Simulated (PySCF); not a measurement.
Isomers C8H9NSi:

A. `C#C[SiH2]/C(=C\C#N)C(=C)C`
B. SMILES n1cccc([SiH2]C#CC)c1
C. `CC#C/C=C/C(C#N)=C\[SiH3]`
D. SMILES C#CC[SiH2]c1ccccn1
E. `C#C/C(=C\C#N)C(=C)C[SiH3]`
F. SMILES C=CC1=CN([SiH2]C#C)C=C1

Spectrum 1. ¹³C{¹H} NMR (computed): δ 160.9 (CH), 156.3 (CH), 149.1 (CH), 130.4 (C), 128.3 (CH), 117.5 (C), 79.7 (C), 6.2 (CH3).

Spectrum 2. ¹³C{¹H} NMR (computed): δ 171.9 (C), 158.1 (C), 123.1 (C), 119.9 (CH2), 115.2 (CH), 106.6 (CH), 85.2 (C), 25.5 (CH3).

Spectrum 3. ¹³C{¹H} NMR (computed): δ 136.8 (CH), 132.8 (C), 129.0 (CH), 128.8 (CH), 115.7 (CH), 114.6 (CH2), 105.8 (CH), 85.6 (C).

Spectrum 4. ¹³C{¹H} NMR (computed): δ 145.0 (CH), 143.4 (CH), 137.7 (C), 128.0 (CH), 121.8 (C), 111.0 (C), 85.7 (C), 6.5 (CH3).

Spectrum 5. ¹³C{¹H} NMR (computed): δ 150.7 (C), 149.6 (C), 122.6 (C), 120.0 (CH2), 110.6 (CH), 105.2 (CH), 85.2 (C), 20.9 (CH2).

Spectrum 6. ¹³C{¹H} NMR (computed): δ 167.1 (C), 155.5 (CH), 139.6 (CH), 136.2 (CH), 128.4 (CH), 85.5 (C), 72.8 (CH), 0.8 (CH2).

Calculated, not measured (PySCF 2.14.0 with density-fitted response routines): GIAO PBE0/pcSseg-1 shieldings, GFN2-xTB geometry. In vacuum, a single conformation, averaged over atoms made equivalent by symmetry, fast rotation or ring inversion, no relativistic terms.

Shifts are taken against calculated references (same method and geometry level): ¹³C against TMS. Shifts are as computed. Against solution values, carbons near 30 ppm lie about +3 ppm off and those near 130 ppm about +5 ppm. Of 1309 compounds with measured shifts, 239 miss one by over three times the rms of a fit or turn the order of signals round; such compounds aren't used in these exercises.

**Question.** Which spectrum belongs to which compound?

**Answer.** 1–B, 2–A, 3–F, 4–C, 5–E, 6–D.

- Spectrum 1 (B): 8 ¹³C signals; δC 160.9 is an aromatic CH next to a ring nitrogen; δC 156.3 is an aromatic CH next to a ring nitrogen.
- Spectrum 2 (A): 8 ¹³C signals; δC 158.1 is a fully substituted alkene carbon; δC 123.1 is a nitrile carbon.
- Spectrum 3 (F): 8 ¹³C signals; δC 136.8 is an alkene CH; δC 114.6 is a terminal =CH2 carbon.
- Spectrum 4 (C): 8 ¹³C signals; δC 145.0 is an alkene CH; δC 143.4 is an alkene CH.
- Spectrum 5 (E): 8 ¹³C signals; δC 150.7 is a fully substituted alkene carbon; δC 149.6 is a fully substituted alkene carbon.
- Spectrum 6 (D): 8 ¹³C signals; δC 155.5 is an aromatic CH next to a ring nitrogen; δC 139.6 is an aromatic CH.

Cost: 6 timed runs behind this (PBE0/pcSseg-1 NMR shielding; inputs of 19 atoms) needed 50 s to 1.9 min of wall time each (median 1.7 min), on one thread of Arm Neoverse N1 or Arm Neoverse V2. The hosts were shared, so the times are rough.
